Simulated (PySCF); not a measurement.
The aim was a calculation of C3H8BClFN (SMILES CC(C)NB(F)Cl), singlet, geometry from GFN2-xTB with CASSCF(6,4)/STO-3G (PySCF).

PySCF was given this input:
```python
from pyscf import gto, scf, mcscf
import numpy

mol = gto.M(
    atom='''
B     0.00998514    0.94358349    0.71695374
Cl   -1.34756636    1.59138801   -0.14322645
F     0.50484376    1.65371349    1.73570405
N     0.59621744   -0.26435725    0.39660821
C     0.24052880   -1.20398150   -0.65693116
C     1.40507895   -1.35286992   -1.63400356
C    -0.14299866   -2.54917998   -0.04371774
H     1.38651495   -0.57408784    0.94526376
H    -0.62258306   -0.78199072   -1.18006981
H     1.12677648   -2.01590526   -2.44806040
H     1.67383271   -0.38484714   -2.04880934
H     2.27386970   -1.76901609   -1.12798594
H    -0.45610349   -3.23858800   -0.82246164
H     0.70545082   -2.98157405    0.48283862
H    -0.96182589   -2.42223682    0.65968628
''',
    basis='sto-3g',
    verbose=4,
)

mf = scf.RHF(mol)
mf.kernel()
mc = mcscf.CASSCF(mf, 4, 7)
mc.fix_spin_(ss=0.0)
mc.kernel()
occ = numpy.linalg.eigvalsh(mc.fcisolver.make_rdm1(mc.ci, mc.ncas, mc.nelecas))[::-1]
ss = mc.fcisolver.spin_square(mc.ci, mc.ncas, mc.nelecas)[0]
print('natural occupations', occ.round(4), ' <S^2>', round(ss, 4))
```

The log (banner, timings and long lists left out):

```
******** <class 'pyscf.scf.hf.RHF'> ********
method = RHF
initial guess = minao
damping factor = 0
level_shift factor = 0
DIIS = <class 'pyscf.scf.diis.CDIIS'>
diis_start_cycle = 1
diis_space = 8
diis_damp = 0
SCF conv_tol = 1e-09
SCF conv_tol_grad = None
SCF max_cycles = 50
direct_scf = True
direct_scf_tol = 1e-13
Set gradient conv threshold to 3.16228e-05
Initial guess from minao.
init E= -748.711446148363
  HOMO = -0.265299948554491  LUMO = 0.209813497195955  gap/eV = 12.92850
cycle= 1 E= -747.688587996329  delta_E= 1.02  |g|= 0.485  |ddm|= 4.63
  HOMO = -0.331516396935191  LUMO = 0.291964565514134  gap/eV = 16.96578
cycle= 2 E= -747.778982023988  delta_E= -0.0904  |g|= 0.124  |ddm|= 0.871
  HOMO = -0.336532270619519  LUMO = 0.335354994922812  gap/eV = 18.28298
cycle= 3 E= -747.784430490095  delta_E= -0.00545  |g|= 0.0292  |ddm|= 0.189
  HOMO = -0.336283499930956  LUMO = 0.33139293458178  gap/eV = 18.16840
cycle= 4 E= -747.784860976462  delta_E= -0.00043  |g|= 0.00391  |ddm|= 0.0673
  HOMO = -0.338214879885915  LUMO = 0.330305958706925  gap/eV = 18.19138
cycle= 5 E= -747.784870004916  delta_E= -9.03e-06  |g|= 0.00144  |ddm|= 0.00839
  HOMO = -0.337836985893859  LUMO = 0.330411923941744  gap/eV = 18.18398
cycle= 6 E= -747.784871209492  delta_E= -1.2e-06  |g|= 0.000327  |ddm|= 0.00331
  HOMO = -0.337914440775995  LUMO = 0.330422159797701  gap/eV = 18.18637
cycle= 7 E= -747.78487127646  delta_E= -6.7e-08  |g|= 5.98e-05  |ddm|= 0.0008
  HOMO = -0.337923888049484  LUMO = 0.330412987120439  gap/eV = 18.18637
cycle= 8 E= -747.78487127928  delta_E= -2.82e-09  |g|= 1.6e-05  |ddm|= 0.000153
  HOMO = -0.337924133776782  LUMO = 0.330411512396503  gap/eV = 18.18634
cycle= 9 E= -747.784871279476  delta_E= -1.95e-10  |g|= 3.42e-06  |ddm|= 4.4e-05
  HOMO = -0.337923799264948  LUMO = 0.330412556147552  gap/eV = 18.18636
Extra cycle  E= -747.784871279484  delta_E= -8.19e-12  |g|= 1.37e-06  |ddm|= 6.61e-06
converged SCF energy = -747.784871279484
Traceback (most recent call last):
  File "input.py", line 30, in <module>
  File "site-packages/pyscf/mcscf/mc1step.py", line 870, in kernel
  File "site-packages/pyscf/mcscf/casci.py", line 875, in check_sanity
  File "site-packages/pyscf/mcscf/casci.py", line 825, in ncore
AssertionError
```

Question: Diagnose this run.

Answer: The active electrons leave an odd number for the core. The run stops with an error: `AssertionError`. Mend: 6 active electrons.
```diff
 mf.kernel()
-mc = mcscf.CASSCF(mf, 4, 7)
+mc = mcscf.CASSCF(mf, 4, 6)
 mc.fix_spin_(ss=0.0)
```
The mended run converges to -747.79610 Eh.
